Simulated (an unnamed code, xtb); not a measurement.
C2H7AlFN: which of two structures lies lower

Structure I is a singlet given by its coordinates and structure II is `[CH3][Al]([F])[CH2]N`, a singlet. Both are isolated molecules in the gas phase, relaxed with B3LYP-D3(BJ)/def2-SVP; the shapes shown needn't be the lowest conformers.

I (Å):

```yaml
atoms:
  - { symbol: C, position_ang: [0.0674, -1.7512, -0.7047] }
  - { symbol: C, position_ang: [-0.7636, 1.5894, -0.9926] }
  - { symbol: Al, position_ang: [-1.2152, -0.2830, -0.6907] }
  - { symbol: F, position_ang: [-2.8569, -0.6285, -0.5328] }
  - { symbol: N, position_ang: [-0.8035, 1.2806, 0.5211] }
  - { symbol: H, position_ang: [-0.1179, -2.4579, 0.1219] }
  - { symbol: H, position_ang: [-0.0014, -2.3294, -1.6422] }
  - { symbol: H, position_ang: [1.1090, -1.3975, -0.6181] }
  - { symbol: H, position_ang: [0.2504, 1.8970, -1.2802] }
  - { symbol: H, position_ang: [-1.4792, 2.3818, -1.2464] }
  - { symbol: H, position_ang: [-1.5702, 1.7498, 1.0037] }
  - { symbol: H, position_ang: [0.0616, 1.4839, 1.0213] }
```

Close contacts (Å): C1–Al3 1.95, C2–Al3 1.95, C2–N5 1.55, Al3–F4 1.69, Al3–N5 2.02, C1–H6 1.10, C1–H7 1.10, C1–H8 1.10, C2–H9 1.10, C2–H10 1.10, N5–H11 1.02, N5–H12 1.02.

II (Å):

```xyz
12

C     2.8727    0.5447    0.5607
C    -0.0093   -0.9654    1.9603
Al    1.7196   -0.0069    2.0344
F     2.2459    0.3724    3.5836
N    -0.6942   -1.2743    3.2344
H     3.8739    0.0892    0.6580
H     2.4716    0.2694   -0.4283
H     3.0234    1.6385    0.5720
H     0.1263   -1.9096    1.3972
H    -0.7082   -0.3969    1.3157
H    -0.8588   -0.4136    3.7578
H    -0.0798   -1.8266    3.8339
```

Quicker runs give these differences E(II) − E(I): GFN2-xTB +0.241 eV; HF/STO-3G +0.348 eV (at GFN2-xTB geometries); r2SCAN-D4/def2-SVP +0.506 eV (at GFN2-xTB geometries).

**Question.** Estimate E(II) − E(I) at the level CCSD(T)/def2-SVP + ΔMP2/def2-TZVPP.

**Answer.** Calculated at CCSD(T)/def2-SVP + ΔMP2/def2-TZVPP: E(II) − E(I) = +0.509 eV, so structure I lies lower.

Level by level:

| level | geometry | E(II) − E(I) (eV) | departure from the last row (eV) | job, with rough time for the two |
| --- | --- | --- | --- | --- |
| GFN2-xTB | GFN2-xTB | +0.241 | −0.268 | optimisation |
| HF/STO-3G | GFN2-xTB | +0.348 | −0.161 | single point, 0.87 s |
| r2SCAN-D4/def2-SVP | GFN2-xTB | +0.506 | −0.003 | single point, 8.1 s |
| B3LYP-D3(BJ)/def2-SVP | B3LYP-D3(BJ)/def2-SVP | +0.497 | −0.012 | optimisation, 2.9 min |
| HF/def2-SVP | B3LYP-D3(BJ)/def2-SVP | +0.520 | +0.011 | part of the CCSD(T) run |
| MP2/def2-SVP | B3LYP-D3(BJ)/def2-SVP | +0.589 | +0.080 | part of the CCSD(T) run |
| CCSD(T)/def2-SVP | B3LYP-D3(BJ)/def2-SVP | +0.573 | +0.064 | single point |
| CCSD(T)/def2-SVP + ΔMP2/def2-TZVPP | B3LYP-D3(BJ)/def2-SVP | +0.509 |  | single point, 71 s |

The levels shown agree on the order. The largest departure from CCSD(T)/def2-SVP + ΔMP2/def2-TZVPP is that of GFN2-xTB, 0.268 eV. The last row adds to CCSD(T) the change of the MP2 difference between the two basis sets, here −0.064 eV.

With harmonic frequencies from B3LYP-D3(BJ)/def2-SVP (ideal gas, rigid rotor, one conformer each, 298.15 K, 1 atm): on the last row, ΔE + ΔZPE = +0.490 eV. A mode under 50 cm⁻¹ makes harmonic enthalpies and free energies unreliable, so none is given.

The correlated steps freeze 9 core orbitals. Run with the unnamed code, xtb 6.7.1; the last row on 2 threads of AMD EPYC (Zen 3) on a shared host.
